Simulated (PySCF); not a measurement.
## 2,4-dimethyl-1-pentene, C7H14

Geometry:
```csv
atom,x (Å),y (Å),z (Å)
C1,1.398,2.032,-0.140
C2,1.170,0.727,0.052
C3,2.073,-0.326,-0.520
C4,-0.002,0.241,0.861
C5,-1.007,-0.632,0.095
C6,-2.105,-1.121,1.030
C7,-1.587,0.105,-1.106
H8,0.735,2.794,0.279
H9,2.257,2.382,-0.720
H10,1.537,-0.962,-1.245
H11,2.938,0.115,-1.034
H12,2.444,-0.998,0.272
H13,-0.537,1.108,1.286
H14,0.379,-0.344,1.719
H15,-0.468,-1.522,-0.279
H16,-1.690,-1.683,1.882
H17,-2.815,-1.780,0.506
H18,-2.679,-0.272,1.439
H19,-2.284,-0.536,-1.668
H20,-2.144,1.000,-0.780
H21,-0.800,0.443,-1.796
```

The calculation used PySCF, quadratic response CAM-B3LYP/aug-cc-pVDZ first hyperpolarisability, Taylor convention, gas phase. Geometry: PBE0-D3(BJ)/def2-SVP.

(1) What is the first hyperpolarisability, and how does it disperse?

(2) Which lowest excitations, dipole and polarisabilities go with it?

Results:

(1) In au, Taylor convention; the vector part is βᵢ = ⅓ Σⱼ (βᵢⱼⱼ + βⱼᵢⱼ + βⱼⱼᵢ); β∥ is 3/5 of the vector part along the dipole, the dipole points from − to +:
| process | λ (nm) | β vector norm | β∥ | β HRS | depolarisation ratio |
| --- | --- | --- | --- | --- | --- |
| static β(0;0,0) | ∞ | 84.8 | 45.4 | 35.9 | 4.66 |
| second harmonic β(−2ω;ω,ω) | 1907 | 90.0 | 48.3 | 37.8 | 4.75 |
| Pockels β(−ω;ω,0) | 1907 | 86.5 | 46.3 | – | – |
| second harmonic β(−2ω;ω,ω) | 1064 | 103.2 | 55.9 | 42.6 | 4.91 |
| Pockels β(−ω;ω,0) | 1064 | 90.3 | 48.5 | – | – |

(2) S1 6.24 eV (f = 0.019); S2 6.58 eV (f = 0.216); S3 6.81 eV (f = 0.015); dipole 0.61 D; isotropic α 89.3 au static, 89.5 au at 1907 nm, 90.0 au at 1064 nm, 90.2 au at 953.5 nm, 92.4 au at 532 nm.

Timing: the PySCF run behind this (21 atoms in its input) needed 33 s on one thread of AMD EPYC 9R45, with a peak memory of 1.2 GiB. The host was shared with other jobs.
